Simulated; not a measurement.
A set of 12 reactions (redistribution), with CCSD(T)/CBS values in kJ/mol:

```tsv
reaction	ΔE
`C[Si](Cl)(Cl)Cl` + `C=C[O][AlH][OH]` → `C=CO[Si](Cl)(Cl)Cl` + `[CH3][AlH][OH]`	54.1
`C[SiH](F)[O][AlH2]` + `BN([SiH3])CC` → `BN([SiH3])[CH2][AlH2]` + `CO[SiH](C)F`	216.9
`BC[SiH](N)Cl` + `[SiH3][SiH2]S` → `N[SiH]([SiH3])Cl` + `BC[SiH2]S`	8.9
`[Cl][Zr]([Cl])([Cl])[Cl]` + `C=C1N[SiH]1I` → `[Cl][Zr]([Cl])([Cl])[I]` + `C=C1N[SiH]1Cl`	-3.1
`OB(F)[SiH3]` + `[SiH3]OB(Cl)Cl` → `OB(F)[SiH2][SiH3]` + `OB(Cl)Cl`	79.3
`OB(F)[SiH3]` + `N#[C][InH2]` → `O[B](F)[InH2]` + `N#C[SiH3]`	9.5
`C[B](F)[GeH3]` + `BCBr` → `BCB(C)F` + `[GeH3][Br]`	-154.2
`C#[C][Hf]([F])([Cl])[Cl]` + `C[CH](C)[Mg][Cl]` → `C#[C][Hf]([Cl])([Cl])[Cl]` + `C[CH](C)[Mg][F]`	38.5
`C=N[SiH](O)[GaH2]` + `ClBBr` → `C=N[SiH](O)Br` + `Cl[BH][GaH2]`	-12.5
`C[O][In]([CH3])[O]C` + `C[SiH](N)[SeH]` → `C[O][In]([CH3])[NH2]` + `CO[SiH](C)[SeH]`	-35.3
`OB(F)[SiH3]` + `NB(O)Cl` → `NB(O)F` + `OB([SiH3])Cl`	5.8
`CN[SiH](N)N` + `C[BH][InH2]` → `CB[SiH](N)N` + `C[NH][InH2]`	64.7
```

Computed with an electronic-structure code on PBE0-D4/def2-TZVP structures; ΔE is electronic, products minus reactants. CBS: MP2 limit from def2 TZ/QZ plus the TZ coupled-cluster correction, frozen cores. This one scheme is used for every species. DFT in def2-TZVPP. B3LYP here is the variant with VWN-RPA as its local correlation; programs differ in this. def2 core potentials past Kr. For Br, Ga, Ge, Hf, I, In, Mg, Se, Zr outer-core shells are correlated without core-valence functions, which leaves a few kJ/mol of doubt a bond. Scalar relativity is left out up to krypton. One conformer a species, not always the lowest. Close contacts that the SMILES don't draw, and that count in the energies: H···Al 1.95 Å in `BN([SiH3])[CH2][AlH2]`; Br···B 2.32 Å in `BCBr`.

Give the mean, mean absolute and largest difference (level minus CCSD(T)/CBS, kJ/mol) for: PBE-D4, B3LYP-D4, ωB97X-V, ωB97M-V, PBE, PBE0, B3LYP, HF/def2-TZVPP, SCS-MP2/def2-TZVPP, CCSD/def2-TZVPP, HF/def2-QZVPP, MP2/def2-QZVPP, HF/CBS(def2), MP2/CBS(def2). (An estimate is asked.)

Computed: 
```
             level  mean  mean absolute  largest
            PBE-D4  -1.7            8.3    -26.1
          B3LYP-D4   0.3            2.6      5.9
           ωB97X-V   0.6            3.8     10.3
           ωB97M-V   0.5            3.5     10.3
               PBE  -1.3            8.9    -26.8
              PBE0  -0.7            5.5    -19.9
             B3LYP   0.8            3.6      6.7
     HF/def2-TZVPP   3.3           11.8    -39.9
SCS-MP2/def2-TZVPP   1.1            3.8     10.9
   CCSD/def2-TZVPP   1.2            3.0      7.1
     HF/def2-QZVPP   3.2           12.1    -41.0
    MP2/def2-QZVPP  -0.1            4.0      8.6
      HF/CBS(def2)   3.2           12.1    -41.2
     MP2/CBS(def2)  -0.4            3.7      8.5
```

The largest T1 diagnostic in the set is 0.016, for `C[NH][InH2]` (customary mark 0.02).

CCSD(T)/CBS is a level of theory with its own doubt, and the functionals carry their triple-zeta basis error, so these figures describe this set and don't rank the functionals.

Wall times of runs on species here (4 to 15 atoms): PBE-D4/def2-TZVPP single point (46 runs), 0.7 to 13 s each on 2 to 4 threads, plus one NVIDIA H100 GPU for 4 of the runs; B3LYP-D4/def2-TZVPP single point (46 runs), 0.95 to 29 s each on 2 to 4 threads, plus one NVIDIA H100 GPU for 4 of the runs; B97M-V/def2-TZVPP single point (34 runs), 2.1 to 25 s each on 2 to 4 threads, plus one NVIDIA H100 GPU for 2 of the runs; CCSD(T)/def2-QZVPP single point (3 runs), 6 to 58 s each on 2 to 4 threads, plus one NVIDIA H100 GPU for 2 of the runs; PBE0-D4/def2-TZVP relaxation (46 runs), 4.6 s to 1.8 min each on 2 to 4 threads, plus one NVIDIA H100 GPU for 5 of the runs; PBE0-D4/def2-TZVP vibrational analysis (34 runs), 17 s to 9.6 min each on 2 to 4 threads, plus one NVIDIA H100 GPU for 3 of the runs. They ran on various AMD EPYC, Arm Neoverse and Intel Xeon processors (where recorded). Some hosts and some GPUs were shared with other jobs. The program was a development build.
